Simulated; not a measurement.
Exchange energies: the exact (Fock) value of the Kohn-Sham orbitals and density-functional approximations, as 100 (|E| - |E exact|)/|E exact|, negative where the magnitude is too small. Species: F2+ [He] 2s2 2p3; Lr2+ [Rn] 5f14 7s1; K [Ar] 4s1; Se31+ [He] 2s1; No [Rn] 5f14 7s2. Method: non-relativistic Kohn-Sham, exchange-only LDA, spin-polarised, spherical densities, point nucleus; computed with a radial shooting solver on a logarithmic mesh with Libxc functionals. Every spin shell is full or empty, so the densities are truly spherical. Functionals are evaluated on that one density, not self-consistently.

| functional | F2+ | Lr2+ | K | Se31+ | No |
|---|---|---|---|---|---|
| exact (hartree) | -9.14064 | -519.286 | -32.5582 | -24.1375 | -511.504 |
| LDA | -10.23 | -3.35 | -7.47 | -13.17 | -3.35 |
| B88 | -0.15 | +0.09 | +0.01 | -0.40 | +0.10 |
| PBEsol | -4.38 | -1.58 | -3.30 | -5.61 | -1.58 |
| RPBE | +0.18 | -0.20 | -0.03 | +0.17 | -0.19 |
| PW86 | +0.51 | -0.44 | +0.44 | +0.30 | -0.42 |
| WC | -2.32 | -0.52 | -1.45 | -3.36 | -0.51 |
| AM05 | -8.45 | -3.19 | -6.61 | -10.32 | -3.20 |
| B86b | -0.10 | +0.01 | +0.09 | -0.49 | +0.03 |
| G96 | -0.08 | +0.51 | +0.12 | -0.17 | +0.52 |
| APBE | +0.50 | +0.23 | +0.58 | +0.15 | +0.24 |
| TPSS | +0.30 | -0.46 | +0.18 | +0.34 | -0.44 |
| SCAN | +0.06 | +0.01 | +0.30 | -0.25 | +0.03 |
| Tao-Mo | +0.15 | -0.79 | -0.21 | +0.43 | -0.78 |

Time and hardware: 5 timed runs behind this needed 0.1 to 0.51 s of wall time each (median 0.2 s), on one thread (processor not recorded).
